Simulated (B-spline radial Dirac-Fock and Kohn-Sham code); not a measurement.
## Atomic SCF run for Pa³⁺

ΔSCF core binding energies without Breit or QED terms, calculated with a B-spline atomic structure program. Keys: rel is the Hamiltonian (dirac, or spin-free x2c and nr, where L3 and M5 stand for the whole 2p and 3d shells), method is hf or an exchange,correlation pair (spin-unpolarised, also for the hole states), nuc the nuclear model, radius_factor scales its radius, rmax is the box in bohr, h the logarithmic mesh step, order the B-spline order, points the quadrature points per cell, c_factor scales the speed of light, and damp, ndamp, maxit and tol steer the iteration. The run stops when the commutator error falls below 10·tol·max(1, Z/10), or the numerical noise floor, and the energy has settled to about 1e-8 Ha; the virial ratio is −V/T.

Input (task.json):

```json
{"items": [{"Z": 91, "q": 3, "cfg": [[1, 0, 2], [2, 0, 2], [2, 1, 6], [3, 0, 2], [3, 1, 6], [3, 2, 10], [4, 0, 2], [4, 1, 6], [4, 2, 10], [4, 3, 14], [5, 0, 2], [5, 1, 6], [5, 2, 10], [5, 3, 2], [6, 0, 2], [6, 1, 6]], "A": 231, "rrms": 5.6995, "do": "settings", "holes": ["K", "L3", "M5"],
  "settings": [{"rel": "dirac", "method": "hf", "nuc": "fermi", "radius_factor": 1.0, "rmax": 45.0, "h": 0.3, "order": 8, "points": 10, "c_factor": 1.0, "maxit": 63, "damp": 0.97, "ndamp": 100, "tol": 1e-08}]}]}
```

Command: `python xray2_run.py task.json out`

Ground-state iterations:

```
iter   energy (Ha)        error
   1   -27266.91628861  3.46e+00
   2   -27272.20380404  2.20e-01
   3   -27272.26557470  2.10e-01
   4   -27272.32278313  2.01e-01
   5   -27272.37576103  1.92e-01
   6   -27272.42481610  1.83e-01
   7   -27272.47023375  1.75e-01
   8   -27272.51227877  1.67e-01
   9   -27272.55119684  1.60e-01
  10   -27272.58721595  1.52e-01
  11   -27272.62054764  1.46e-01
  12   -27272.65138824  1.39e-01
  13   -27272.67991996  1.33e-01
  14   -27272.70631188  1.27e-01
  15   -27272.73072093  1.22e-01
  23   -27272.87006321  8.73e-02
  31   -27272.94388344  6.33e-02
  39   -27272.98262354  4.57e-02
  47   -27273.00278896  3.29e-02
  55   -27273.01322134  2.36e-02
  63   -27273.01859768  1.79e-02
```

The ground state had not converged after 63 iterations, with total energy -27273.01860 Ha, virial ratio 1.82290 and highest orbital energy -28.50 eV. ΔSCF binding energies: K (1s) 113330.8 eV, L3 (2p3/2) 16815.5 eV, M5 (3d5/2) 3477.4 eV (not all states converged, so these are not final).

Question: One setting is unsound. Which, and why?

Answer: damp is so close to 1 that the orbitals hardly move in each step. With the default settings (Dirac Hartree-Fock): The ground state converged in 10 iterations, with total energy -27273.02432 Ha, virial ratio 1.82281 and highest orbital energy -29.26 eV. ΔSCF binding energies: K (1s) 113330.7 eV, L3 (2p3/2) 16815.4 eV, M5 (3d5/2) 3477.3 eV.
